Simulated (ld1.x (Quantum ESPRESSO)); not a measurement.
# Configuration tests for hydrogen (H) (ultrasoft)

| Quantity | Value |
| --- | --- |
| Element | H |
| Generator | ld1.x (Quantum ESPRESSO) 7.5 |
| Type | ultrasoft |
| Functional | LDA (PZ) |
| Relativity | scalar-relativistic |
| Frozen core | none |
| Valence charge | 1 |
| Reference configuration | 1s1 |
| Partial waves | 1s (bound): rcut 1.00, rcutus 1.35 bohr; 1s channel at 4.4 Ry: rcut 1.00, rcutus 1.35 bohr; 2p channel at 0.05 Ry: rcut 1.05, rcutus 1.40 bohr |
| Local potential | all-electron potential smoothed inside 1.35 bohr (lloc = -1) |
| Core correction | none |
| Augmentation charge | built from norm-conserving waves at rcut, not smoothed further |

Energies are relative to the spin-unpolarised reference configuration 1s1; without spin polarisation the order of configurations can differ from experiment. Spin-polarised rows fill each open shell by Hund’s rule, majority spin first.

```json
{"valence configuration": "1s0.5", "charge": "+0.5", "ΔE all-electron (eV)": "4.645", "error AE − PS (meV)": "-5.1"}
{"valence configuration": "1s1 (spin-polarised)", "charge": "0", "ΔE all-electron (eV)": "-0.897", "error AE − PS (meV)": "-4.3"}
{"valence configuration": "1s0.5 (spin-polarised)", "charge": "+0.5", "ΔE all-electron (eV)": "4.258", "error AE − PS (meV)": "-13"}
```

Levels in the configuration 1s0.5:

```
level  all-electron (eV)  pseudo (eV)
   1s            -12.336      -12.346
```

A Bessel basis up to 400 Ry misses an occupied level by 0.15 Ry, so cutoffs and ghosts were not judged.

Run time: the calculation behind this took 0.37 s on one thread (processor not recorded).
